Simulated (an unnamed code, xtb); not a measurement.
## C3H4Cu: which of two isomers lies lower

We compare X, `[CH2]/C=[CH]/[Cu]`, a doublet, with Y, `[CH2]/C=[CH]\[Cu]`, a doublet. Both are isolated molecules in the gas phase, relaxed with B3LYP-D3(BJ)/def2-SVP; the shapes shown needn't be the lowest conformers.

X (Å):

```xyz
8

C    -1.8702    0.7138   -0.3786
C    -0.8570    0.9055    0.5489
C    -1.0311    1.4525    1.8228
Cu    0.3169    1.7168    3.0806
H    -1.6689    0.2798   -1.3613
H    -2.9032    0.9937   -0.1495
H     0.1517    0.5989    0.2430
H    -2.0528    1.7510    2.1028
```

Y (Å):

```yaml
atoms:
  - { symbol: C, position_ang: [0.3798, 2.8564, -1.5836] }
  - { symbol: C, position_ang: [1.3511, 1.8708, -1.5201] }
  - { symbol: C, position_ang: [2.0575, 1.4671, -0.3862] }
  - { symbol: Cu, position_ang: [1.8177, 2.2045, 1.3159] }
  - { symbol: H, position_ang: [-0.1239, 3.1074, -2.5199] }
  - { symbol: H, position_ang: [0.0933, 3.4114, -0.6838] }
  - { symbol: H, position_ang: [1.5866, 1.3556, -2.4652] }
  - { symbol: H, position_ang: [2.8002, 0.6669, -0.4999] }
```

Quicker runs give these differences E(Y) − E(X): GFN2-xTB −4.95 kJ/mol; HF/STO-3G +4.49 kJ/mol (at GFN2-xTB geometries); r2SCAN-D4/def2-SVP −4.97 kJ/mol (at GFN2-xTB geometries).

Task: Which of the two would you expect CCSD(T)/def2-SVP electronic energies to favour?

Result: Too close to call at this level: CCSD(T)/def2-SVP gives E(Y) − E(X) = −3.85 kJ/mol.

The same difference at several levels:

```
                level               geometry  E(Y) − E(X) (kJ/mol)  departure from the last row (kJ/mol)  job, with rough time for the two
             GFN2-xTB               GFN2-xTB                   −4.95                                 −1.09              optimisation
            HF/STO-3G               GFN2-xTB                   +4.49                                 +8.35                single point, 14 s
   r2SCAN-D4/def2-SVP               GFN2-xTB                   −4.97                                 −1.12               single point, 7.8 s
B3LYP-D3(BJ)/def2-SVP  B3LYP-D3(BJ)/def2-SVP                   −4.51                                 −0.66                optimisation, 55 s
          HF/def2-SVP  B3LYP-D3(BJ)/def2-SVP                   −2.35                                 +1.50           part of the CCSD(T) run
         MP2/def2-SVP  B3LYP-D3(BJ)/def2-SVP                   −3.61                                 +0.25           part of the CCSD(T) run
     CCSD(T)/def2-SVP  B3LYP-D3(BJ)/def2-SVP                   −3.85                                                      single point, 94 s
```

As drawn, both hold the same kinds of bond in the same numbers.

The largest departure from CCSD(T)/def2-SVP is that of HF/STO-3G, 8.35 kJ/mol. MP2 in a larger basis moves the difference by +1.2 kJ/mol, a step that isn't added because spin contamination makes open-shell MP2 unreliable in this search.

With harmonic frequencies from B3LYP-D3(BJ)/def2-SVP (ideal gas, rigid rotor, one conformer each, 298.15 K, 1 atm): the zero-point term adds −0.26 kJ/mol; ΔH is −4.47 and ΔG −4.19 kJ/mol.

Open shells are spin-unrestricted, with notable spin contamination under HF/STO-3G, HF/def2-SVP, MP2/def2-SVP, CCSD(T)/def2-SVP. The correlated steps freeze 8 core orbitals; the last core shell of Cu is correlated, in a basis made for valence electrons. Codes used: unnamed code, xtb 6.7.1; the last row on 2 threads of Arm Neoverse V1 on a shared host.
